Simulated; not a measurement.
Species: C$_{2}$H$_{2}$BrF, charge 0, singlet. C2H2BrF ((Z)-1-bromo-2-fluoroethene, SMILES F/C=C\Br).
B3LYP-D3(BJ)/def2-TZVP minimum from the program:
```
C
C 1 1.3202
F 2 1.3367 1 123.42
H 1 1.0778 2 120.85 3 -180.00
H 2 1.0822 1 123.40 4 0.00
Br 1 1.8843 4 115.40 2 -180.00
```
Charge 0, spin multiplicity 1.

Total energies in hartree. UHF or UKS for unpaired electrons; spin-orbit terms are left out. Correlated methods leave the cores frozen (noble-gas shells, and filled d and f shells in the p block). No relativity. For partners of very few electrons the exact lower level stands in for a higher one. Spin-orbit terms, left out, reach several kcal/mol for Br and I, and more for heavier atoms.

| species | HF/cc-pVTZ | CCSD(T)/cc-pVTZ | HF/cc-pVQZ | CCSD(T)/cc-pVQZ | CCSD(T)/cc-pVDZ | CCSDT(Q)/cc-pVDZ |
|---|---|---|---|---|---|---|
| 1: C2H2BrF ((Z)-1-bromo-2-fluoroethene, SMILES F/C=C\Br) | -2748.82820 | -2749.61333 | -2748.84454 | -2749.68933 | -2749.30285 | -2749.30511 |
| 2: F (doublet) | -99.40552 | -99.62036 | -99.41377 | -99.65026 | -99.52757 | -99.52776 |
| 3: C (triplet) | -37.69157 | -37.78076 | -37.69331 | -37.78654 | -37.76038 | -37.76071 |
| 4: Br (doublet) | -2572.44509 | -2572.60263 | -2572.44802 | -2572.62195 | -2572.47590 | -2572.47619 |
| 5: H (doublet) | -0.49981 | -0.49981 | -0.49995 | -0.49995 | -0.49928 | -0.49928 |

### Question
Work out the atomisation energy (electronic, to ground-state atoms) in kcal/mol: take Hartree-Fock from cc-pVQZ, extrapolate the CCSD(T) correlation energy as X^-3 (X = 3, 4), and add CCSDT(Q) - CCSD(T) in cc-pVDZ. 1 hartree = 627.51 kcal/mol.

### Answer

Species 1: correlation (64·(-0.84479) - 27·(-0.78513))/37 = -0.88833; step -0.00226; E1 = -2748.84454 + (-0.88833) + (-0.00226) = -2749.73513
Species 2: correlation (64·(-0.23649) - 27·(-0.21484))/37 = -0.25229; step -0.00019; E2 = -99.41377 + (-0.25229) + (-0.00019) = -99.66625
Species 3: correlation (64·(-0.09323) - 27·(-0.08919))/37 = -0.09618; step -0.00033; E3 = -37.69331 + (-0.09618) + (-0.00033) = -37.78982
Species 4: correlation (64·(-0.17393) - 27·(-0.15754))/37 = -0.18589; step -0.00029; E4 = -2572.44802 + (-0.18589) + (-0.00029) = -2572.63420
Species 5: correlation (64·(0.00000) - 27·(0.00000))/37 = 0.00000; step +0.00000; E5 = -0.49995 + (0.00000) + (+0.00000) = -0.49995
-1·E1 +1·E2 +2·E3 +1·E4 +2·E5 = 0.85514 hartree = 536.6 kcal/mol.
